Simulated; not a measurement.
Consider the formal exchange of groups at the Se–C bond: `[SeH][CH]1[CH2][GeH2]1` + `CC=C=N` → `CC([SeH])=C=N` + `[CH2]1[CH2][GeH2]1`.

Isolated molecules relaxed with PBE0-D4/def2-TZVP; ΔE leaves out vibrations. CCSD(T)/CBS adds triple-zeta CCSD(T) − MP2 to the extrapolated MP2 energy (def2 sets, frozen cores). For Ge, Se outer-core shells are correlated without core-valence functions, which leaves a few kJ/mol of doubt a bond. Scalar relativity is left out up to krypton. One conformer a species, not always the lowest.

```
                 species  CCSD/CBS(def2) energy (Eh)
`[SeH][CH]1[CH2][GeH2]1`                 -4556.43732
                `CC=C=N`                  -171.77850
         `CC([SeH])=C=N`                 -2572.46677
    `[CH2]1[CH2][GeH2]1`                 -2155.74916
```

**Question.** Work out ΔE.

**Answer.** ΔE = (-2572.46677) + (-2155.74916) − (-4556.43732) − (-171.77850) = -0.00011 Eh = -0.1 kcal/mol. CCSD(T)/CBS gives -0.3 kcal/mol.

Largest T1 diagnostic among the species: 0.013.

Wall times of runs on species here (9 to 10 atoms): PBE0-D4/def2-TZVP relaxation (4 runs), 20 to 38 s each on 2 to 4 threads; PBE0-D4/def2-TZVP vibrational analysis (2 runs), 1.7 to 2.1 min each on 2 threads. They ran on Arm Neoverse V1 or Intel Xeon 6975P-C. The hosts were shared with other jobs. The program was a development build.
